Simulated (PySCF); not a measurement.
A PySCF script (with the pyscf-properties extension) for the NMR shieldings of `C[AsH][SiH2]NC`, C2H10AsNSi, on a GFN2-xTB geometry:

```python
import basis_set_exchange as bse
import numpy as np
from pyscf import gto, dft
from pyscf.prop import nmr

atoms = """
C    -2.886856   -0.235807    0.058371
N    -1.606890    0.087463   -0.514828
Si   -0.129388   -0.316788    0.264588
As    1.550111    0.421734   -1.154335
C     3.013879   -0.386459   -0.105316
H    -3.207428    0.491392    0.813071
H    -2.811805   -1.208934    0.537530
H    -3.651267   -0.286698   -0.719319
H    -1.642533    0.939068   -1.056787
H    -0.155681   -1.785139    0.399871
H    -0.022651    0.176972    1.660368
H     1.647451    1.766987   -0.470743
H     2.910581   -0.189976    0.960391
H     3.982684   -0.011119   -0.437028
H     3.005380   -1.466017   -0.257747
"""
names = dict.fromkeys(["C", "N", "Si", "As", "H"], "pcSseg-1")
basis = {el: gto.basis.parse(bse.get_basis(n, elements=[el], fmt="nwchem")) for el, n in names.items()}
mol = gto.M(atom=atoms, basis=basis, charge=0, verbose=0)
mf = dft.RKS(mol, xc="PBE0")
mf.grids.level = 2
mf.grids.alignment = dft.numint.BLKSIZE   # the property module wants whole blocks of grid points
mf.conv_tol = 1e-9
mf.kernel()

calc = nmr.RKS(mf)   # GIAO
C = mf.mo_coeff
Co = C[:, mf.mo_occ > 0]
resp = mf.gen_response(singlet=True, hermi=2)
def vind(x):   # induced exchange potential for any number of trial vectors
    d = np.einsum("pi,xij,qj->xpq", C, 2 * x.reshape(-1, C.shape[1], Co.shape[1]), Co, optimize=True)
    return np.einsum("xpq,pi,qj->xij", resp(d - d.transpose(0, 2, 1)), C, Co, optimize=True).ravel()
mo1, _ = nmr.rhf.solve_mo1(calc, with_cphf=vind)
sigma = calc.kernel(mo1)
for i, s in enumerate(sigma):   # ppm
    w = np.linalg.eigvalsh((s + s.T) / 2)
    print("%2d %-2s iso %8.1f  s11 %8.1f  s22 %8.1f  s33 %8.1f" % (i, mol.atom_pure_symbol(i), w.mean(), *w))
```

Question: Give the expected output.

Answer: 
```
 0 C  iso    152.3  s11    128.6  s22    140.6  s33    187.7
 1 N  iso    253.5  s11    215.5  s22    255.6  s33    289.5
 2 Si iso    375.1  s11    325.1  s22    338.3  s33    462.0
 3 As iso   1820.9  s11   1692.2  s22   1758.6  s33   2011.8
 4 C  iso    190.7  s11    180.9  s22    194.1  s33    197.1
 5 H  iso     28.8  s11     23.4  s22     26.7  s33     36.2
 6 H  iso     29.1  s11     25.1  s22     27.2  s33     35.1
 7 H  iso     28.7  s11     23.4  s22     26.5  s33     36.3
 8 H  iso     32.2  s11     21.5  s22     33.8  s33     41.2
 9 H  iso     26.9  s11     23.3  s22     26.0  s33     31.3
10 H  iso     26.2  s11     22.5  s22     25.0  s33     31.2
11 H  iso     29.1  s11     21.8  s22     24.9  s33     40.6
12 H  iso     30.4  s11     23.5  s22     28.6  s33     39.0
13 H  iso     30.7  s11     24.6  s22     27.5  s33     40.1
14 H  iso     31.2  s11     25.4  s22     28.2  s33     39.8
```

These numbers come from an equivalent density-fitted implementation of the same equations, which agrees with the script to about 0.01 ppm for H and up to a few tenths of a ppm for heavy atoms, so last digits may differ.

Relativistic effects, spin–orbit coupling among them, are left out; they matter for As and for the light atoms bonded to it.

Size and cost of the density-fitted run: 166 basis functions, 41 s wall time on 1 thread of an Arm Neoverse N1, shared host; peak memory 0.82 GiB.
